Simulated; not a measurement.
H7N2PSi2. The species carries charge 0 and has multiplicity 1. The bonds changed during the relaxation, so this is another structure than the one it started from.

```xyz
12

N    -1.260    0.636   -0.679
P    -0.625    1.223    0.904
Si    1.082   -0.320    0.947
N     0.795   -1.215   -0.478
Si    0.190   -0.266   -1.855
H    -2.008   -0.039   -0.565
H    -1.643    1.420   -1.200
H    -1.505    0.475    1.735
H     1.002   -1.122    2.204
H     0.584   -2.200   -0.441
H     2.361    0.430    0.935
H     1.025    0.979   -1.505
```

**Question.** What are the harmonic wavenumbers in cm⁻¹ at PBE0-D4/def2-TZVP (finite differences of forces, unscaled)? (An estimate is asked.)

**Answer.** The program gave: 71, 182, 268, 289, 367, 422, 438, 494, 578, 619, 680, 692, 726, 812, 829, 871, 896, 931, 954, 1014, 1076, 1121, 1590, 1940, 2181, 2236, 2374, 3503, 3586, 3642.

**Question.** Is this a minimum?

**Answer.** Yes, all 30 modes are real.

**Question.** Give the ideal-gas thermochemistry at 298.15 K and 1 bar (rigid rotor, harmonic oscillator; point group C1, symmetry number 1).

**Answer.** Zero-point energy 211.6 kJ/mol; H(298) − E = 233.4 kJ/mol; entropy 351.4 J/(mol·K), of which translation 168.8, rotation 115.9, vibration 66.8; G(298) − E = 128.6 kJ/mol. Modes under 100 cm⁻¹ are hindered rotations or soft bends, so the harmonic entropy is rough.

**Question.** And at 400, 500, 600, 800 and 1000 K?

**Answer.** 
| T (K) | H − E (kJ/mol) | S (J/mol/K) | G − E (kJ/mol) |
| --- | --- | --- | --- |
| 400 | 247.5 | 391.9 | 90.7 |
| 500 | 263.7 | 428.0 | 49.7 |
| 600 | 281.8 | 460.9 | 5.3 |
| 800 | 321.8 | 518.2 | -92.8 |
| 1000 | 365.5 | 567.0 | -201.5 |

Wall-clock times of runs on this molecule (12 atoms): PBE0-D4/def2-TZVP vibrational analysis, 3.1 min; PBE0-D4/def2-TZVP relaxation, 3.8 min. They ran on 4 threads of Arm Neoverse V2. The hosts were shared, so the times are rough. The program was a development build.
